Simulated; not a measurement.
Input (B3LYP-D3(BJ)/def2-TZVP):

Input:
```yaml
crystal:
  periodic: [false, false, false]
  atoms:
    - {symbol: C, position_ang: [2.33991318, -0.56067685, -0.15686305]}
    - {symbol: C, position_ang: [0.95064078, -0.03202192, 0.22008320]}
    - {symbol: N, position_ang: [0.04685592, -0.21695645, -0.83370040]}
    - {symbol: C, position_ang: [-1.12538521, 0.51392938, -0.67551827]}
    - {symbol: C, position_ang: [-2.16751393, 0.00077343, 0.39710911]}
    - {symbol: H, position_ang: [2.26999640, -1.62058615, -0.39178955]}
    - {symbol: H, position_ang: [2.70142490, -0.04043838, -1.04172996]}
    - {symbol: H, position_ang: [3.05550108, -0.42144584, 0.65861179]}
    - {symbol: H, position_ang: [1.07002407, 1.06492000, 0.52766677]}
    - {symbol: H, position_ang: [0.67740440, -0.54732351, 1.21014365]}
    - {symbol: H, position_ang: [-0.95427730, 1.61214178, -0.38545623]}
    - {symbol: H, position_ang: [-1.66752526, 0.52615420, -1.63973091]}
    - {symbol: H, position_ang: [-1.72101653, 0.03791322, 1.38885196]}
    - {symbol: H, position_ang: [-2.43634471, -1.03106279, 0.17707174]}
    - {symbol: H, position_ang: [-3.07203628, 0.61570322, 0.39544157]}
basis:
  gaussian:
    orbitals: def2-TZVP
hamiltonian:
  xc: b3lyp
  dispersion: d3bj
total_charge: -1
relax: {f_tol: 0.002, max_steps: 150}
```

End of the output:

```
mean field -5802.56930545 eV, -213.2404888526 hartree, gradient 1.7e-5 eV, S^2 0.000000; 0 other end points of the search recorded, 0 dependent functions left out
the calculation of the forces begins
reference -5802.56960441 eV, -213.2404998390 hartree; 21, 21 occupied and 194, 194 virtual orbitals, 1315 factors
relax step   8: F+E_penalty+E_count = -5803.02494082 eV  Δ(F+E_penalty+E_count) = -4.801e-6 eV  max|allowed force component| = 9.001e-4 eV/Å  Δτ_max = 0.0021 Å  (33 SCF iters, accepted)
integrals: 0.12 GiB planned
1315 factors; their error is unknown
0.31 GiB of the device are held for the grids
1.17 GiB of device memory are held for the factors and their scratch space
mean field: 1.05 GiB planned
mean field evaluation 96: about -5802.5693 eV, gradient 2.0e-5 eV
mean field -5802.56930545 eV, -213.2404888527 hartree, gradient 1.7e-5 eV, S^2 0.000000; 1 other end points of the search recorded, 0 dependent functions left out
the calculation of the forces begins
reference -5802.56960441 eV, -213.2404998390 hartree; 21, 21 occupied and 194, 194 virtual orbitals, 1315 factors
Total energy: -5803.02523977 eV, -213.2572441299 hartree
Atom 0 at     2.330898    -0.574825    -0.133059 Å, force    -0.000115    -0.000064     0.000247 eV/Å
Atom 1 at     0.953325    -0.000459     0.210405 Å, force    -0.000103    -0.000303    -0.000602 eV/Å
Atom 2 at     0.052264    -0.183342    -0.859125 Å, force     0.000006    -0.000320     0.000761 eV/Å
Atom 3 at    -1.148583     0.532785    -0.679786 Å, force     0.000037     0.000308     0.000712 eV/Å
Atom 4 at    -2.140176    -0.016200     0.389067 Å, force    -0.000121    -0.000098     0.000570 eV/Å
Atom 5 at     2.233585    -1.640308    -0.362824 Å, force     0.000059    -0.000209     0.000027 eV/Å
Atom 6 at     2.724499    -0.082730    -1.027677 Å, force    -0.000171     0.000025    -0.000004 eV/Å
Atom 7 at     3.047418    -0.454960     0.690208 Å, force    -0.000163     0.000156    -0.000284 eV/Å
Atom 8 at     1.094882     1.088275     0.483066 Å, force     0.000542     0.000493     0.000200 eV/Å
Atom 9 at     0.661875    -0.466539     1.196108 Å, force    -0.000388     0.000191    -0.000502 eV/Å
Atom 10 at    -0.984809     1.616914    -0.394770 Å, force    -0.000059     0.000316    -0.000081 eV/Å
Atom 11 at    -1.709071     0.563986    -1.631291 Å, force     0.000261    -0.000225     0.000452 eV/Å
Atom 12 at    -1.681051    -0.017401     1.381986 Å, force     0.000046     0.000149    -0.000900 eV/Å
Atom 13 at    -2.406639    -1.049814     0.143964 Å, force    -0.000070    -0.000217    -0.000311 eV/Å
Atom 14 at    -3.060756     0.585641     0.443918 Å, force     0.000238    -0.000203    -0.000283 eV/Å
Dipole moment:    -0.006314     0.013939     0.336224 e Å
```

It need not be the lowest isomer of its formula. Whether it binds its extra electron was not tested at this geometry.
